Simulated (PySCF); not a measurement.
# Electron correlation in Os²⁺ (osmium, charge +2)

[Xe] 4f14 5d5 6s1, high-spin 7S determinant (an excited configuration). Computed with PySCF 2.14 in x2c-TZVPPall with one added diffuse shell each of s, p, d, f type (12s8p8d4f1g, 113 functions), with scalar relativity by spin-free X2C-1e. Frozen: [Xe] 4f14; 6 electrons correlated.

| level | correlation energy (mhartree) |
| --- | --- |
| CCSD | -74.98 |
| (T) | -1.11 |
| CCSD(T) | -76.09 |

Diagnostics: T1 = 0.0027, D1 = 0.0081, largest double amplitude 0.018.

Cost of the coupled-cluster step: of the order of 7 core-seconds, for 6 correlated electrons.
